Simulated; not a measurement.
Reactions of CH9GaSi2 (`[SiH3]C[SiH2][GaH2]`).

Gas-phase electronic energies from the program, PBE0-D4/def2-TZVP geometries. CCSD(T)/CBS is the MP2 limit (def2-TZVPP, def2-QZVPP) plus CCSD(T) − MP2 in def2-TZVPP, frozen cores. This one scheme is used for every species, atoms too. For atomizations the MP2-based limit and the directly extrapolated one differ by several kJ/mol either way, and by 10 to 25 for some Ge, Se and Sn compounds, so smaller differences from it don't rank the levels. DFT in def2-TZVPP. No spin–orbit coupling; open shells (•) take unrestricted orbitals. Spin–orbit coupling would lower the free atoms: a little for C, Si; clearly for Ga. For Br, Ga, Se outer-core shells are correlated without core-valence functions, so the limit isn't a true one: a few kJ/mol of doubt a bond, and 10 to 20 or more in all where bonds break to atoms. Scalar relativity is left out up to krypton. One conformer a species, not always the lowest.

```json
{"reaction": "`[SiH3]C[SiH2][GaH2]` + H₂S → `S[SiH2][GaH2]` + `C[SiH3]`", "CCSD(T)/CBS(def2) (kcal/mol)": "-11.2"}
{"reaction": "`[SiH3]C[SiH2][GaH2]` + NH₃ → `N[SiH2][GaH2]` + `C[SiH3]`", "CCSD(T)/CBS(def2) (kcal/mol)": "-6.1"}
{"reaction": "`[SiH3]C[SiH2][GaH2]` → C• + Ga• + 9 H• + 2 Si•", "CCSD(T)/CBS(def2) (kcal/mol)": "932.2"}
{"reaction": "`[SiH3]C[SiH2][GaH2]` + H₂ → `C[SiH2][GaH2]` + SiH₄", "CCSD(T)/CBS(def2) (kcal/mol)": "?"}
{"reaction": "`[SiH3]C[SiH2][GaH2]` + NH₃ → `N[SiH2]C[SiH3]` + `[GaH3]`", "CCSD(T)/CBS(def2) (kcal/mol)": "-5.0"}
{"reaction": "`[SiH3]C[SiH2][GaH2]` + HBr → `[SiH3]C[SiH2]Br` + `[GaH3]`", "CCSD(T)/CBS(def2) (kcal/mol)": "-18.1"}
{"reaction": "`[SiH3]C[SiH2][GaH2]` + `C[SeH]` → `C[Se]C[SiH3]` + `[SiH3][GaH2]`", "CCSD(T)/CBS(def2) (kcal/mol)": "12.0"}
{"reaction": "`[SiH3]C[SiH2][GaH2]` + CH₃NH₂ → `CN[SiH2][GaH2]` + `C[SiH3]`", "CCSD(T)/CBS(def2) (kcal/mol)": "?"}
{"reaction": "`[SiH3]C[SiH2][GaH2]` → `[SiH3][CH2][GaH2]` + `[SiH2]`", "CCSD(T)/CBS(def2) (kcal/mol)": "61.2"}
{"reaction": "`[SiH3]C[SiH2][GaH2]` + `CC(F)Cl` → `CC(F)([SiH3])Cl` + `C[SiH2][GaH2]`", "CCSD(T)/CBS(def2) (kcal/mol)": "?"}
```

Q: Fill in the missing values. (Estimate.)

A: The calculation gave: `[SiH3]C[SiH2][GaH2]` + H₂ → `C[SiH2][GaH2]` + SiH₄: -1.7 kcal/mol; `[SiH3]C[SiH2][GaH2]` + CH₃NH₂ → `CN[SiH2][GaH2]` + `C[SiH3]`: -7.5 kcal/mol; `[SiH3]C[SiH2][GaH2]` + `CC(F)Cl` → `CC(F)([SiH3])Cl` + `C[SiH2][GaH2]`: +8.5 kcal/mol.

Largest T1 diagnostic: 0.014, for `[SiH2]`.

Wall times of runs on species here (2 to 13 atoms): PBE0-D4/def2-TZVPP single point (22 runs), 0.05 to 6 s each on 2 to 4 threads; PBE0-D4/def2-TZVP relaxation (22 runs), 0.15 s to 2.5 min each on 2 to 4 threads, plus one NVIDIA H100 GPU for one of the runs; CCSD(T)/def2-TZVPP single point (22 runs), 0.1 s to 5 min each on 2 to 4 threads, plus one NVIDIA H100 GPU for one of the runs; PBE0-D4/def2-TZVP vibrational analysis (21 runs), 0.15 s to 4.1 min each on 2 to 4 threads, plus one NVIDIA H100 GPU for one of the runs. They ran on various AMD EPYC, Arm Neoverse and Intel Xeon processors (where recorded). Some hosts and some GPUs were shared, and the program was a development build.
